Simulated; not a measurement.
Values are calculated unless marked as measured or tabulated.
Species: Np. Configuration: [Rn] 5f4 6d1 7s2.

Code: a radial shooting solver on a logarithmic mesh with Libxc functionals. Model: scalar-relativistic Kohn-Sham, SCAN, spin-polarised, spherical densities, finite nucleus; open shells are filled with parallel spins first (spin-orbit coupling, left out, can overturn this in heavy ions); meta-GGA in the generalised Kohn-Sham scheme; Fermi nuclear charge, rms radius 5.7436 fm.

Energy parts (hartree):
part                       energy
total                 -28752.7269
kinetic                33924.0764
electron-nucleus      -72877.0814
Hartree                10682.9262
exchange-correlation    -482.6481

Orbitals (lengths in bohr, moments of r in powers of bohr; <r^-3> diverges for s and p1/2; r(max) is where P^2 peaks):
| orbital | occ. | eigenvalue (hartree) | <r^4> | <r^-3> | r(max) | <r^2> |
|---|---|---|---|---|---|---|
| 1s down | 1 | -4378.784 | 1.852e-07 | - | 0.007970 | 0.0002540 |
| 1s up | 1 | -4378.784 | 1.852e-07 | - | 0.007970 | 0.0002540 |
| 2s up | 1 | -823.5476 | 0.00002518 | - | 0.04748 | 0.003786 |
| 2s down | 1 | -823.5463 | 0.00002518 | - | 0.04748 | 0.003786 |
| 2p up | 3 | -681.8884 | 0.00002318 | 49770 | 0.04070 | 0.003404 |
| 2p down | 3 | -681.8873 | 0.00002318 | 49770 | 0.04070 | 0.003404 |
| 3s up | 1 | -209.3166 | 0.0008863 | - | 0.1344 | 0.02423 |
| 3s down | 1 | -209.3037 | 0.0008862 | - | 0.1344 | 0.02423 |
| 3p up | 3 | -169.9318 | 0.001067 | 12130 | 0.1374 | 0.02610 |
| 3p down | 3 | -169.9172 | 0.001067 | 12130 | 0.1374 | 0.02610 |
| 3d up | 5 | -136.1370 | 0.0008275 | 1332 | 0.1126 | 0.02179 |
| 3d down | 5 | -136.1240 | 0.0008274 | 1332 | 0.1126 | 0.02179 |
| 4s up | 1 | -54.02962 | 0.01779 | - | 0.2994 | 0.1116 |
| 4s down | 1 | -54.01835 | 0.01779 | - | 0.2994 | 0.1116 |
| 4p up | 3 | -41.12003 | 0.02479 | 3208 | 0.3201 | 0.1305 |
| 4p down | 3 | -41.10944 | 0.02479 | 3207 | 0.3202 | 0.1304 |
| 4d up | 5 | -28.23459 | 0.03119 | 322.4 | 0.3233 | 0.1424 |
| 4d down | 5 | -28.22168 | 0.03117 | 322.4 | 0.3233 | 0.1424 |
| 4f up | 7 | -14.70020 | 0.03549 | 72.21 | 0.2808 | 0.1412 |
| 4f down | 7 | -14.68034 | 0.03540 | 72.22 | 0.2808 | 0.1411 |
| 5s up | 1 | -12.12283 | 0.3190 | - | 0.6211 | 0.4777 |
| 5s down | 1 | -12.08394 | 0.3186 | - | 0.6210 | 0.4771 |
| 5p up | 3 | -8.12661 | 0.5239 | 760.3 | 0.6909 | 0.6065 |
| 5p down | 3 | -8.07371 | 0.5236 | 763.8 | 0.6895 | 0.6055 |
| 5d up | 5 | -3.92261 | 1.069 | 62.90 | 0.7779 | 0.8420 |
| 5d down | 5 | -3.84551 | 1.077 | 63.40 | 0.7755 | 0.8417 |
| 6s up | 1 | -1.86592 | 7.818 | - | 1.317 | 2.325 |
| 6s down | 1 | -1.81897 | 7.998 | - | 1.321 | 2.356 |
| 6p up | 3 | -0.91878 | 20.01 | 118.8 | 1.577 | 3.626 |
| 6p down | 3 | -0.86369 | 19.84 | 120.1 | 1.576 | 3.603 |
| 5f up | 4 | -0.18634 | 14.46 | 6.207 | 1.025 | 2.444 |
| 7s up | 1 | -0.18441 | 418.7 | - | 3.331 | 16.56 |
| 7s down | 1 | -0.14222 | 667.1 | - | 3.634 | 20.77 |
| 6d up | 1 | -0.10605 | 233.6 | 4.141 | 2.282 | 11.03 |

The highest occupied level is 6d up at -2.886 eV. Spin moment in Bohr magnetons: 5. The electron density at the nucleus is 7.464e+06 e/bohr^3 (large components only). Summed over all electrons, <r^2> = 102.4 bohr^2, which gives a Langevin (diamagnetic) susceptibility term of -81.1 x 10^-6 cm^3/mol. The spin density at the nucleus is 68.16 e/bohr^3 (1s 0.29, 2s -1.96, 3s -10.69, 4s 9.47, 5s -19.71, 6s 27.80, 7s 62.97). The density falls to 0.001 e/bohr^3 at r = 5.33 bohr.

Empty levels of this run are not shown, since the potential may be unsettled where no density lies.

Timing: the calculation behind this needed 2 s of wall time on one thread (processor not recorded).
